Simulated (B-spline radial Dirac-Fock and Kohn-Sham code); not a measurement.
The M5-N45N45 Auger spectrum of Ds¹⁴⁺

System: darmstadtium as Ds¹⁴⁺ in the configuration [Rn] 5f10 (tabulated as the ground configuration, which this calculation does not bear out).

Method: ΔSCF Dirac-Fock with Breit, self-energy and vacuum polarisation, finite nucleus, configuration average. Computed with an atomic code on a B-spline grid. The two-hole levels come from diagonalising the Coulomb interaction among the jj configurations; intensities are independent-particle Coulomb rates. Kinetic energies are from the vacuum level. Correlation and solid-state effects are left out. Open outer shells are spectators and are not coupled to the holes.

| kinetic energy (eV) | J | leading jj holes (weight) | leading LS term (weight) |
| --- | --- | --- | --- |
| 2425.2 | 0 | N4N4 (1.00) | ³P0 (0.55) |
| 2440.4 | 2 | N4N4 (1.00) | ³F2 (0.64) |
| 2544.7 | 4 | N4N5 (1.00) | ¹G4 (0.83) |
| 2545.6 | 1 | N4N5 (1.00) | ³P1 (1.00) |
| 2548.2 | 2 | N4N5 (1.00) | ³P2 (0.51) |
| 2554.4 | 3 | N4N5 (1.00) | ³F3 (1.00) |
| 2644.8 | 0 | N5N5 (1.00) | ¹S0 (0.55) |
| 2657.9 | 2 | N5N5 (1.00) | ¹D2 (0.48) |
| 2663.3 | 4 | N5N5 (1.00) | ³F4 (0.83) |

The intensity is shared as follows: 2663.3 eV 26.6 %, 2544.7 eV 21.4 %, 2657.9 eV 18.8 %, 2554.4 eV 10.5 %, 2548.2 eV 10.1 %, 2545.6 eV 6.5 %, 2644.8 eV 5.6 %, 2440.4 eV 0.5 %, 2425.2 eV 0.1 %.

The strongest line, by its leading LS label ³F4, lies at 2663.3 eV. The mean weight of the leading component is 1.00 in jj and 0.71 in LS coupling, so jj labels describe these levels better.
